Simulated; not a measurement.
A set of 12 reactions (substitution), with CCSD(T)/CBS values in kJ/mol:

```tsv
reaction	ΔE
`C/C=C/N` + NH₃ → `N/C=C\N` + CH₄	13.5
`C[S][Al]([CH3])[F]` + `N#CC[SeH]` → `C[Se]CC#N` + `C[S][AlH][F]`	34.7
`C[C@H]1N[Si@H]1C` + `FC1N[SiH2]1` → `CN1[SiH2]C1F` + `CC1N[SiH2]1`	72.4
`C=CC(C)Cl` + `OB(Br)Br` → `COB(Br)Br` + `C=CCCl`	62.4
`N#C[SiH2]C#N` + `OBO` → `N#COBO` + `N#C[SiH3]`	127.8
`C#[C][Al]([CH3])[C]#C` + `OCS` → `C#CSCO` + `C#[C][AlH][CH3]`	90.4
`CC[SiH2]Br` + `O[Si](O)(Cl)Cl` → `CO[Si](O)(Cl)Cl` + `C[SiH2]Br`	41.2
`CC(O)(F)C=O` + NH₃ → `CC(N)(F)C=O` + H₂O	1.7
`N=C(Br)C=O` + H–F → `N=C(F)C=O` + HBr	13.9
`C/C(S)=C/O` + H₂Se → `C/C(S)=C\[SeH]` + H₂O	-27.9
`F[SiH2]C(F)[SiH3]` + NH₃ → `NC(F)[SiH3]` + `F[SiH3]`	27.0
`BCCCCl` + H–F → `FCCCl` + `BC`	46.1
```

Gas-phase electronic energies from the program, PBE0-D4/def2-TZVP geometries. CCSD(T)/CBS is the MP2 limit (def2-TZVPP, def2-QZVPP) plus CCSD(T) − MP2 in def2-TZVPP, frozen cores. This one scheme is used for every species. Double bonds are as drawn, so ΔE can hold a change between cis and trans. DFT in def2-TZVPP. B3LYP here is the variant with VWN-RPA as its local correlation; programs differ in this. For Br, Se outer-core shells are correlated without core-valence functions, which leaves a few kJ/mol of doubt a bond. Scalar relativity is left out up to krypton. One conformer a species, not always the lowest.

**Question.** Give the mean, mean absolute and largest difference (level minus CCSD(T)/CBS, kJ/mol) for: PBE0-D4, ωB97X-V, ωB97M-V, PBE, r2SCAN, PBE0, B3LYP, MP2/def2-TZVPP, CCSD/def2-TZVPP, CCSD(T)/def2-TZVPP, MP2/def2-QZVPP, HF/CBS(def2), MP2/CBS(def2), CCSD/CBS(def2). (Best estimate.)

**Answer.** The program gave:
```csv
level,mean,mean absolute,largest
PBE0-D4,-4.1,6.6,-19.6
ωB97X-V,-5.2,8.7,-19.9
ωB97M-V,-2.6,6.1,-16.5
PBE,-6.0,10.2,-23.0
r2SCAN,-4.0,8.6,-17.7
PBE0,-4.6,8.3,-20.4
B3LYP,-6.7,11.7,-26.7
MP2/def2-TZVPP,0.3,3.7,-8.3
CCSD/def2-TZVPP,-1.7,3.9,-10.9
CCSD(T)/def2-TZVPP,-1.5,2.4,-5.6
MP2/def2-QZVPP,1.2,4.6,10.6
HF/CBS(def2),-7.7,14.3,-36.2
MP2/CBS(def2),1.8,5.4,13.1
CCSD/CBS(def2),-0.2,1.7,-5.3
```

The largest T1 diagnostic in the set is 0.015, for `N=C(F)C=O` (customary mark 0.02).

CCSD(T)/CBS is a level of theory with its own doubt, and the functionals carry their triple-zeta basis error, so these figures describe this set and don't rank the functionals.

Wall times of runs on species here (2 to 14 atoms): PBE0-D4/def2-TZVPP single point (44 runs), 0.15 to 5 s each on 2 to 4 threads, plus one NVIDIA H100 GPU for one of the runs; CCSD(T)/def2-QZVPP single point (13 runs), 0.75 to 58 s each on 2 to 4 threads, plus one NVIDIA H100 GPU for 5 of the runs; MP2/def2-QZVPP single point (31 runs), 2.8 to 45 s each on 2 to 4 threads, plus one NVIDIA H100 GPU for one of the runs; PBE0-D4/def2-TZVP vibrational analysis (32 runs), 0.8 s to 3.3 min each on 2 to 4 threads. They ran on various AMD EPYC, Arm Neoverse and Intel Xeon processors (where recorded). Some hosts and some GPUs were shared, and the program was a development build.
